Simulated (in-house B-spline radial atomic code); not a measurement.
Fr: [Xe] 4f14 5d10 6s2 6p5 7s1 11d1 (an excited or competing configuration)

Level of theory: Dirac-Hartree-Fock, average of configuration, Fermi nucleus of rms radius 5.6951 fm; calculated with an all-electron radial atomic-structure program (B-spline basis).

Effective charges: Z_r = [3n² - l(l+1)]/(2<r>) from the radius, Z_e = n√(-2ε) from the energy, and Slater's rules. Values are occupation-weighted means over j. An effective charge above Z reflects the relativistic contraction of the inner shells.

```tsv
shell	electrons	ε (eV)	<r> (bohr)	Z_r	Z_e	Slater
1s	2	-101850	0.0148	101.34	86.52	86.70
2s	2	-18798	0.06146	97.63	74.34	82.85
2p	6	-16121	0.05652	88.46	68.84	82.85
3s	2	-4721.6	0.1596	84.57	55.89	75.75
3p	6	-3944.1	0.1621	77.14	51.08	75.75
3d	10	-3107.4	0.1485	70.70	45.34	65.85
4s	2	-1192.1	0.3498	68.62	37.44	59.25
4p	6	-930.11	0.3722	61.79	33.07	59.25
4d	10	-614.92	0.3903	53.80	26.89	47.85
4f	14	-284	0.3966	45.38	18.27	36.45
5s	2	-259.45	0.7561	49.60	21.83	29.35
5p	6	-178.41	0.8478	43.05	18.11	29.35
5d	10	-78.076	1.032	33.41	11.98	15.85
6s	2	-44.66	1.772	30.47	10.87	9.60
6p	5	-25.154	2.169	24.44	8.16	9.60
7s	1	-8.6985	4.677	15.71	5.60	3.05
11d	1	-0.24124	81.73	2.18	1.46	1.00
```

The least bound orbital is 11d5/2 at -0.2408 eV, and it is also the most diffuse (<r> = 81.89 bohr).

Spin-orbit splittings of the orbital energies (j = l + 1/2 above j = l - 1/2 when positive): 2p 2913 eV, 3p 668.6 eV, 3d 138.1 eV, 4p 171.3 eV, 4d 32.16 eV, 4f 7.807 eV, 5p 36.66 eV, 5d 5.25 eV, 6p 5.468 eV, 11d 0.001089 eV.

For the 1s electron the small component carries 11.2 % of the norm, the zero-frequency Breit interaction raises the level by 420.6 eV, self-energy by 280.1 eV, and vacuum polarisation lowers it by 64.53 eV.

The run behind this took 7.3 s of wall time on one thread (processor not recorded).
